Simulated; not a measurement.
Values are calculated unless marked as measured or tabulated.
Species: Br XII. Configuration: [Ne] 3s2 3p(1/2: 2, 3/2: 3) 3d(3/2: 4, 5/2: 3) (not the ground configuration).

Level of theory: Dirac Kohn-Sham, relativistic LDA (MacDonald-Vosko exchange, VWN5 correlation), spin-unpolarised, spherical densities, finite nucleus; Fermi nuclear charge, rms radius 4.1629 fm (a radial shooting solver on a logarithmic mesh with Libxc functionals).

Energy parts (Ry):
part                        energy
total                  -5093.75146
kinetic                 5214.95840
electron-nucleus      -11811.71689
Hartree                 1656.64468
exchange-correlation    -153.63765

Orbitals (lengths in bohr, moments of r in powers of bohr):
| orbital | occ. | eigenvalue (Ry) | <r> | <1/r> | small-component weight |
|---|---|---|---|---|---|
| 1s1/2 | 2 | -995.0128 | 0.04289 | 35.54 | 1.60e-02 |
| 2s1/2 | 2 | -147.9033 | 0.1895 | 7.945 | 3.18e-03 |
| 2p1/2 | 2 | -135.5906 | 0.1627 | 7.921 | 3.17e-03 |
| 2p3/2 | 4 | -132.1120 | 0.1666 | 7.662 | 3.10e-03 |
| 3s1/2 | 2 | -36.38263 | 0.5283 | 2.732 | 8.47e-04 |
| 3p1/2 | 2 | -32.03658 | 0.5242 | 2.642 | 8.06e-04 |
| 3p3/2 | 3 | -31.46442 | 0.5326 | 2.582 | 7.88e-04 |
| 3d3/2 | 4 | -23.94024 | 0.5096 | 2.404 | 6.96e-04 |
| 3d5/2 | 3 | -23.83760 | 0.5122 | 2.389 | 6.91e-04 |

The highest occupied level is 3d5/2 at -324.33 eV. The electron density at the nucleus is 4.394e+04 e/bohr^3. The density falls to 0.001 e/bohr^3 at r = 1.61 bohr. Summed over all electrons, <r^2> = 4.731 bohr^2, which gives a Langevin (diamagnetic) susceptibility term of -3.75 x 10^-6 cm^3/mol.

Timing: the calculation behind this took 0.07 s on one thread (processor not recorded).
